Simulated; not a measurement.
Results of a calculation; reference values are marked as such.
Species: the neptunium ion Np67+. Configuration: [Ar] 3d8.

Code: a radial shooting solver on a logarithmic mesh with Libxc functionals. Model: Dirac Kohn-Sham, PBE, spin-unpolarised, spherical densities, point nucleus; open shells are shared between the two j in proportion to 2j + 1.

Energy parts (eV):
total: -666770.02
kinetic: 845102.74
electron-nucleus: -1594492.46
Hartree: 91054.78
exchange-correlation: -8435.08

Orbitals (lengths in bohr, moments of r in powers of bohr):
orbital  occ.  eigenvalue (eV)  <1/r>
1s1/2       2        -123638.5  125.6
2s1/2       2        -26882.70  31.91
2p1/2       2        -26118.93  31.76
2p3/2       4        -22044.30  23.17
3s1/2       2        -9889.725  11.95
3p1/2       2        -9564.951  11.83
3p3/2       4        -8557.058  9.549
3d3/2     3.2        -8082.941  9.417
3d5/2     4.8        -7873.422  8.962

The highest occupied level is 3d5/2 at -7873.4 eV. For comparison, the ionisation energy in NIST's Atomic Spectra Database is 7950 eV (theoretical). In exact Kohn-Sham theory the highest level is minus the ionisation energy; the functional's error, spin-orbit coupling or QED terms that a run lacks, the filling of open shells and the uncertainty of a tabulated value can all part the two.

Beside tabulated values, note that spin-unpolarised runs miss the spin-polarisation part of the exchange energy of open shells.

Timing: the calculation behind this needed 0.08 s (wall time) on one thread (processor not recorded).
